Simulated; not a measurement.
`C[SiH](S)[SiH2][AlH2]` + `[CH3][AlH2]` → `[CH3][AlH][SiH](C)S` + `[AlH2][SiH3]`  (formal exchange of groups at the Si–Si bond)

Program: an electronic-structure code. Geometries: PBE0-D4/def2-TZVP. ΔE: electronic, gas phase. CCSD(T)/CBS is the MP2 limit (def2-TZVPP, def2-QZVPP) plus CCSD(T) − MP2 in def2-TZVPP, frozen cores. This one scheme is used for every species. DFT in def2-TZVPP. B3LYP here is the variant with VWN-RPA as its local correlation; programs differ in this. One conformer a species, not always the lowest. Close contacts that the SMILES don't draw, and that count in the energies: Al···S 2.52 Å in `C[SiH](S)[SiH2][AlH2]`.

```json
{"level": "PBE-D4", "ΔE (kJ/mol)": "63.9", "difference from CCSD(T)/CBS": "9.3"}
{"level": "r2SCAN-D4", "ΔE (kJ/mol)": "63.7", "difference from CCSD(T)/CBS": "9.1"}
{"level": "PBE0-D4", "ΔE (kJ/mol)": "62.7", "difference from CCSD(T)/CBS": "8.1"}
{"level": "B3LYP-D4", "ΔE (kJ/mol)": "52.4", "difference from CCSD(T)/CBS": "-2.2"}
{"level": "ωB97X-V", "ΔE (kJ/mol)": "54.5", "difference from CCSD(T)/CBS": "-0.1"}
{"level": "ωB97M-V", "ΔE (kJ/mol)": "62.1", "difference from CCSD(T)/CBS": "7.5"}
{"level": "B2PLYP", "ΔE (kJ/mol)": "47.0", "difference from CCSD(T)/CBS": "-7.6"}
{"level": "PBE", "ΔE (kJ/mol)": "55.8", "difference from CCSD(T)/CBS": "1.2"}
{"level": "r2SCAN", "ΔE (kJ/mol)": "62.0", "difference from CCSD(T)/CBS": "7.4"}
{"level": "PBE0", "ΔE (kJ/mol)": "55.8", "difference from CCSD(T)/CBS": "1.2"}
{"level": "B3LYP", "ΔE (kJ/mol)": "39.0", "difference from CCSD(T)/CBS": "-15.6"}
{"level": "HF/def2-TZVPP", "ΔE (kJ/mol)": "22.5", "difference from CCSD(T)/CBS": "-32.1"}
{"level": "MP2/def2-TZVPP", "ΔE (kJ/mol)": "60.5", "difference from CCSD(T)/CBS": "5.9"}
{"level": "SCS-MP2/def2-TZVPP", "ΔE (kJ/mol)": "51.3", "difference from CCSD(T)/CBS": "-3.3"}
{"level": "CCSD/def2-TZVPP", "ΔE (kJ/mol)": "47.0", "difference from CCSD(T)/CBS": "-7.6"}
{"level": "CCSD(T)/def2-TZVPP", "ΔE (kJ/mol)": "53.3", "difference from CCSD(T)/CBS": "-1.3"}
{"level": "HF/def2-QZVPP", "ΔE (kJ/mol)": "21.9", "difference from CCSD(T)/CBS": "-32.7"}
{"level": "MP2/def2-QZVPP", "ΔE (kJ/mol)": "61.0", "difference from CCSD(T)/CBS": "6.4"}
{"level": "SCS-MP2/def2-QZVPP", "ΔE (kJ/mol)": "51.6", "difference from CCSD(T)/CBS": "-3.0"}
{"level": "HF/CBS(def2)", "ΔE (kJ/mol)": "21.9", "difference from CCSD(T)/CBS": "-32.7"}
{"level": "MP2/CBS(def2)", "ΔE (kJ/mol)": "61.8", "difference from CCSD(T)/CBS": "7.2"}
{"level": "CCSD/CBS(def2)", "ΔE (kJ/mol)": "48.3", "difference from CCSD(T)/CBS": "-6.3"}
{"level": "CCSD(T)/CBS", "ΔE (kJ/mol)": "54.6", "difference from CCSD(T)/CBS": "0"}
```

Largest T1 diagnostic among the species: 0.013.

The D4 term adds +13.4 kJ/mol with B3LYP and +6.9 kJ/mol with PBE0; it sums over pairs of atoms, weighted by their polarisabilities, and B3LYP, whose exchange is more repulsive, gets the larger term. In def2-TZVPP, CCSD(T) changes the Hartree–Fock value by +30.8 kJ/mol (the triples alone add +6.3 kJ/mol) and MP2 changes it by +38.0 kJ/mol.

CCSD(T)/CBS has its own doubt, a few kJ/mol and more with outer-core shells, so smaller differences from it don't rank the levels.

Wall times of runs on species here (7 to 14 atoms): PBE-D4/def2-TZVPP single point (4 runs), 1.3 to 3.6 s each; r2SCAN-D4/def2-TZVPP single point (4 runs), 2.3 to 7 s each; B3LYP-D4/def2-TZVPP single point (4 runs), 1.7 to 8 s each; PBE0-D4/def2-TZVP relaxation (4 runs), 4.3 to 79 s each; PBE0-D4/def2-TZVP vibrational analysis (3 runs), 36 s to 4.5 min each; CCSD(T)/def2-TZVPP single point (4 runs), 6 s to 14 min each. They ran on 2 to 4 threads of Arm Neoverse V2 (where recorded). Some hosts were shared, so the times are rough. The program was a development build.
